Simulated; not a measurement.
Consider the formal exchange of groups at the Si–B bond: `O=CB(F)[SiH3]` + `BO` → `OB[SiH3]` + `O=CBF`.

Gas-phase electronic energies from the program, PBE0-D4/def2-TZVP geometries. CCSD(T)/CBS is the MP2 limit (def2-TZVPP, def2-QZVPP) plus CCSD(T) − MP2 in def2-TZVPP, frozen cores. This one scheme is used for every species. DFT in def2-TZVPP. HSE06 is defined as in plane-wave codes. One conformer a species, not always the lowest.

```csv
level,ΔE (kJ/mol)
PBE,0.8
HSE06,0.2
```

Task: What does CCSD(T)/CBS give? (Best estimate.)

Result: The calculation gave: +2.1 kJ/mol. The listed levels differ from it by -1.3, -1.9 kJ/mol.

Largest T1 diagnostic among the species: 0.015.

Leaving LDA and LC-ωPBE aside and taking each functional with its dispersion term where it has one, the values, not all of them listed here, spread over 2.8 kJ/mol, from B97M-V to BLYP-D4.

CCSD(T)/CBS has its own doubt, a few kJ/mol and more with outer-core shells, so smaller differences from it don't rank the levels.

Wall times of runs on species here: PBE0-D4/def2-TZVP relaxation (4 runs), 3.9 s to 7.2 min each. They ran on 2 threads of various Arm Neoverse and Intel Xeon processors (where recorded). Some shared hosts; development build.
